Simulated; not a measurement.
Computed with an electronic-structure code on PBE0-D4/def2-TZVP structures; ΔE is electronic, products minus reactants. CBS: MP2 limit from def2 TZ/QZ plus the TZ coupled-cluster correction, frozen cores. This one scheme is used for every species. Functionals use def2-TZVPP. B3LYP here is the variant with VWN-RPA as its local correlation; programs differ in this. One conformer a species, not always the lowest.

`CN([SiH3])B[SiH3]` + `BO` → `BOB[SiH3]` + `CN[SiH3]`  (ligand exchange at a B–N bond)

`CN([SiH3])B[SiH3]`:

```xyz
15

C    -0.301   -2.105   -0.051
N    -0.123   -0.657    0.025
Si   -0.948    0.110    1.368
B     0.650    0.032   -0.913
Si    0.968    2.036   -0.911
H    -1.358   -2.365   -0.170
H     0.064   -2.594    0.858
H     0.252   -2.498   -0.904
H    -0.695    1.567    1.329
H    -2.405   -0.169    1.270
H    -0.451   -0.472    2.643
H     1.160   -0.628   -1.781
H    -0.297    2.817   -1.041
H     1.841    2.417   -2.057
H     1.644    2.508    0.334
```

`BO`:

```xyz
5

B    -0.179   -0.363    0.115
O     0.200    0.923    0.250
H    -0.773   -0.849    1.032
H     0.078   -0.976   -0.886
H     0.674    1.265   -0.512
```

`BOB[SiH3]`:

```xyz
10

B     0.683   -1.981    1.033
O    -0.090   -0.940    0.598
B     0.365    0.104   -0.161
Si   -0.897    1.585   -0.733
H     1.846   -2.015    0.744
H     0.148   -2.823    1.692
H     1.529    0.113   -0.472
H    -0.380    2.889   -0.229
H    -2.292    1.404   -0.250
H    -0.912    1.663   -2.222
```

`CN[SiH3]`:

Z-matrix (Å, degrees):
```
C
N 1 1.447
H 1 1.093 2 109.5
H 1 1.094 2 110.9 3 -117.8
H 1 1.098 2 113.8 3 120.2
Si 2 1.716 1 123.0 3 -36.9
H 2 1.007 1 113.6 3 170.5
H 6 1.486 2 107.4 1 175.3
H 6 1.488 2 108.6 1 55.3
H 6 1.496 2 115.3 1 -64.3
```

```
        level  ΔE (kJ/mol)
        B3LYP         31.2
MP2/CBS(def2)         47.0
```

Q: What does CCSD(T)/CBS give? (An estimate is asked.)

A: the program gave: +44.8 kJ/mol. The listed levels differ from it by -13.6, 2.2 kJ/mol.

Largest T1 diagnostic among the species: 0.014.

The D4 term adds +11.6 kJ/mol with B3LYP and +6.5 kJ/mol with PBE0; it sums over pairs of atoms, weighted by their polarisabilities, and B3LYP, whose exchange is more repulsive, gets the larger term. In def2-TZVPP, CCSD(T) changes the Hartree–Fock value by +39.8 kJ/mol (the triples alone add +6.5 kJ/mol) and MP2 changes it by +42.1 kJ/mol. From PBE to PBE0 (25 % exact exchange), in def2-TZVPP and without D4, ΔE moves by −5.8 kJ/mol.

CCSD(T)/CBS has its own doubt, a few kJ/mol and more with outer-core shells, so smaller differences from it don't rank the levels.

Wall-clock times of runs on species here (5 to 15 atoms): PBE0-D4/def2-TZVPP single point (4 runs), 0.65 to 5.5 s each on 2 to 4 threads; PBE0-D4/def2-TZVP relaxation (4 runs), 3.9 to 62 s each on 2 to 4 threads; CCSD(T)/def2-TZVPP single point (4 runs), 2.5 s to 3.8 min each on 2 to 4 threads; PBE0-D4/def2-TZVP vibrational analysis (3 runs), 13 s to 2.8 min each on 2 threads. They ran on AMD EPYC 9R45 or Arm Neoverse V1 (where recorded). Some hosts were shared, so the times are rough. The program was a development build.
